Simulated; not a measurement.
Values are calculated unless marked as measured or tabulated.
Species: Ga3+. Configuration: [Ne] 3s1.75 3p6 3d10 4d0.25 (fractional occupations, a model configuration). Level of theory: scalar-relativistic Kohn-Sham, RPBE, spin-polarised, spherical densities, point nucleus; open shells are filled with parallel spins first (a radial shooting solver on a logarithmic mesh with Libxc functionals).

Unscreened Slater integrals over Kohn-Sham orbitals (cm^-1). They are taken over the spin-up orbitals.

F0(4d,4d): 60148
F2(4d,4d): 31554
F4(4d,4d): 20995
F0(4d,3d): 80574
F2(4d,3d): 12697
F4(4d,3d): 5457.2
G0(4d,3d): 5480.2
G2(4d,3d): 5331.4
G4(4d,3d): 3811.1
F0(4d,3p): 81253
F2(4d,3p): 11032
G1(4d,3p): 5136.5
G3(4d,3p): 3801.5
F0(4d,3s): 81489
G2(4d,3s): 4495.7
F0(3d,3d): 262390
F2(3d,3d): 121970
F4(3d,3d): 75986
F0(3d,3p): 276070
F2(3d,3p): 130750
G1(3d,3p): 160860
G3(3d,3p): 98047
F0(3d,3s): 280770
G2(3d,3s): 122240
F0(3p,3p): 293370
F2(3p,3p): 146630
F0(3p,3s): 298440
G1(3p,3s): 197450
F0(3s,3s): 304000

Derived for the open shells (J is the average intra-shell exchange parameter used in DFT+U). 4d: Racah B = F2/49 - 5 F4/441 = 405.9 cm^-1, C = 35 F4/441 = 1666 cm^-1, C/B = 4.10, F4/F2 = 0.665, J = (F2 + F4)/14 = 3753 cm^-1.

Cost: the calculation behind this took 0.13 s on one thread (processor not recorded).
